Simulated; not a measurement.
The numbers below are computed, except where a source is named.
The rutherfordium ion Rf58+, configuration [Kr] 4d10.

Level of theory: scalar-relativistic Kohn-Sham, r2SCAN, spin-polarised, spherical densities, finite nucleus; meta-GGA in the generalised Kohn-Sham scheme; Fermi nuclear charge, rms radius 5.95 fm (estimated from 0.836 A^(1/3) + 0.57 fm) (a radial shooting solver on a logarithmic mesh with Libxc functionals).

Energy parts (eV):
| part | energy |
|---|---|
| total | -978030.41 |
| kinetic | 1239782.16 |
| electron-nucleus | -2397005.07 |
| Hartree | 191726.07 |
| exchange-correlation | -12533.58 |

Orbitals (lengths in bohr, moments of r in powers of bohr; <r^-3> diverges for s and p1/2; r(max) is where P^2 peaks; r(90%) holds 90 % of the orbital's charge):
orbital	occ.	eigenvalue (eV)	<r^-3>	<r>	r(90%)	r(max)
1s	2	-160925.7	-	0.01124	0.0211	0.006350
2s	2	-34167.98	-	0.04711	0.0741	0.03946
2p	6	-27579.46	81720	0.04576	0.0752	0.03520
3s	2	-11220.57	-	0.1213	0.178	0.1126
3p	6	-9422.380	21320	0.1281	0.192	0.1184
3d	10	-8174.891	2071	0.1172	0.181	0.09752
4s	2	-5002.727	-	0.2477	0.352	0.2424
4p	6	-4365.311	7040	0.2662	0.380	0.2614
4d	10	-3869.337	676.1	0.2666	0.388	0.2587
4f	0	-3451.276	169.9	0.2443	0.362	0.2119
5s	0	-2775.485	-	0.4316	0.600	0.4413
5p	0	-2495.881	3003	0.4635	0.646	0.4767

The highest occupied level is 4d at -3869.3 eV. The electron density at the nucleus is 1.947e+07 e/bohr^3 (large components only). For comparison, the ionisation energy in NIST's Atomic Spectra Database is 3857 eV (theoretical). In exact Kohn-Sham theory the highest level is minus the ionisation energy, but local and semilocal functionals leave it too shallow, through self-interaction and a potential that decays too fast; potentials with the right tail come closer. Summed over all electrons, <r^2> = 1.762 bohr^2, which gives a Langevin (diamagnetic) susceptibility term of -1.4 x 10^-6 cm^3/mol.

Beside tabulated values, note that scalar-relativistic runs lack spin-orbit coupling.

Cost: the run behind this took 0.2 s (wall time) on one thread (processor not recorded).
